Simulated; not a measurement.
Geometry (Å), basis def2-TZVPD:
```xyz
5

C     -1.55014     0.01613    -0.03329
Se     0.44457    -0.00463     0.00955
H     -1.92706    -0.59608    -0.85700
H     -1.92491     1.03443    -0.16737
H     -1.96252    -0.37786     0.89950
```

Output of a run of the program:

```
Functional definition: B97M-V
integrals: 0.05 GiB planned
750 factors; their error is unknown
mean field: 0.40 GiB planned
mean field evaluation 1: about -66423.8908 eV, gradient 2.2e1 eV
mean field evaluation 2: about -66423.1038 eV, gradient 2.8e1 eV
mean field evaluation 4: about -66424.9463 eV, gradient 5.9e-1 eV
mean field evaluation 8: about -66424.9261 eV, gradient 4.5e-2 eV
mean field evaluation 16: about -66424.9261 eV, gradient 2.0e-5 eV
mean field -66424.92612789 eV, -2441.0710107679 hartree, gradient 2.0e-5 eV, S^2 0.000000; 0 other end points of the search recorded, 0 dependent functions left out
the calculation of the forces begins
reference -66424.92620001 eV, -2441.0710134183 hartree; 22, 22 occupied and 99, 99 virtual orbitals, 750 factors
Total energy: -66424.92620001 eV, -2441.0710134183 hartree
Atom 0 at    -1.550144     0.016127    -0.033291 Å, force     0.132693    -0.001310     0.002684 eV/Å
Atom 1 at     0.444569    -0.004625     0.009548 Å, force    -0.319375     0.003303    -0.006812 eV/Å
Atom 2 at    -1.927063    -0.596083    -0.857002 Å, force     0.060678     0.084390     0.113942 eV/Å
Atom 3 at    -1.924911     1.034430    -0.167369 Å, force     0.060381    -0.140673     0.018750 eV/Å
Atom 4 at    -1.962516    -0.377856     0.899497 Å, force     0.065623     0.054290    -0.128564 eV/Å
Dipole moment:    -0.441696     0.004599    -0.009494 e Å
```

Problem. Write an input that produces this run.

Solution. One answer among several that fit: 
Input:
```yaml
crystal:
  periodic: [false, false, false]
  atoms:
    - {symbol: C, position_ang: [-1.55014401, 0.01612694, -0.03329130]}
    - {symbol: Se, position_ang: [0.44456922, -0.00462508, 0.00954768]}
    - {symbol: H, position_ang: [-1.92706299, -0.59608292, -0.85700175]}
    - {symbol: H, position_ang: [-1.92491067, 1.03442984, -0.16736923]}
    - {symbol: H, position_ang: [-1.96251570, -0.37785583, 0.89949748]}
basis:
  gaussian:
    orbitals: def2-TZVPD
hamiltonian:
  xc: {name: B97M-V}
total_charge: -1
output: {forces: true}
```
